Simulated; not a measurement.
The numbers below are computed, except where a source is named.
Ionisation of the actinium ion Ac2+, [Rn] 7s1, to Ac3+, [Rn], under several functionals. Scalar-relativistic Kohn-Sham, spin-unpolarised, spherical densities, finite nucleus; a radial shooting solver on a logarithmic mesh with Libxc functionals.

[
 {"functional": "BP86", "E(Ac2+) (hartree)": "-25693.4759", "Exc (hartree)": "-446.8481", "IE (eV)": "17.558", "-e(HOMO) (eV)": "14.856", "<r> HOMO (bohr)": "3.681", "IE error (eV)": "+0.122"},
 {"functional": "OLYP", "E(Ac2+) (hartree)": "-25699.3415", "Exc (hartree)": "-453.0088", "IE (eV)": "17.412", "-e(HOMO) (eV)": "14.284", "<r> HOMO (bohr)": "3.748", "IE error (eV)": "-0.024"},
 {"functional": "MS2 meta-GGA", "E(Ac2+) (hartree)": "-25690.3340", "Exc (hartree)": "-442.6362", "IE (eV)": "16.997", "-e(HOMO) (eV)": "14.423", "<r> HOMO (bohr)": "3.746", "IE error (eV)": "-0.439"},
 {"functional": "B86b exchange with PBE correlation", "E(Ac2+) (hartree)": "-25692.4882", "Exc (hartree)": "-445.8690", "IE (eV)": "17.517", "-e(HOMO) (eV)": "14.684", "<r> HOMO (bohr)": "3.696", "IE error (eV)": "+0.081"},
 {"functional": "HCTH/407", "E(Ac2+) (hartree)": "-25704.4824", "Exc (hartree)": "-458.3411", "IE (eV)": "17.735", "-e(HOMO) (eV)": "14.664", "<r> HOMO (bohr)": "3.748", "IE error (eV)": "+0.299"},
 {"functional": "SOGGA", "E(Ac2+) (hartree)": "-25683.7332", "Exc (hartree)": "-437.1545", "IE (eV)": "17.347", "-e(HOMO) (eV)": "14.531", "<r> HOMO (bohr)": "3.694", "IE error (eV)": "-0.089"},
 {"functional": "RPBE", "E(Ac2+) (hartree)": "-25691.5203", "Exc (hartree)": "-444.9176", "IE (eV)": "17.464", "-e(HOMO) (eV)": "14.504", "<r> HOMO (bohr)": "3.727", "IE error (eV)": "+0.028"},
 {"functional": "exchange-only r2SCAN", "E(Ac2+) (hartree)": "-25688.4564", "Exc (hartree)": "-439.2659", "IE (eV)": "15.854", "-e(HOMO) (eV)": "13.481", "<r> HOMO (bohr)": "3.872", "IE error (eV)": "-1.582"},
 {"functional": "PW91", "E(Ac2+) (hartree)": "-25692.9925", "Exc (hartree)": "-446.3734", "IE (eV)": "17.577", "-e(HOMO) (eV)": "14.686", "<r> HOMO (bohr)": "3.699", "IE error (eV)": "+0.141"}
]

NIST Atomic Spectra Database: 17.44 eV (semi-empirical). Closest: OLYP. The Delta-SCF values span 1.88 eV, the total energies 20.75 hartree. The highest occupied level is 7s. Spin polarisation and multiplet splitting are left out, so open shells lie too high by an amount that depends on their filling.

Beside tabulated values, note that spin-unpolarised runs miss the spin-polarisation part of the exchange energy of open shells, and scalar-relativistic runs lack spin-orbit coupling.

Run times: 18 timed runs behind this took 0.11 to 0.17 s of wall time each (median 0.15 s), on one thread (processor not recorded).
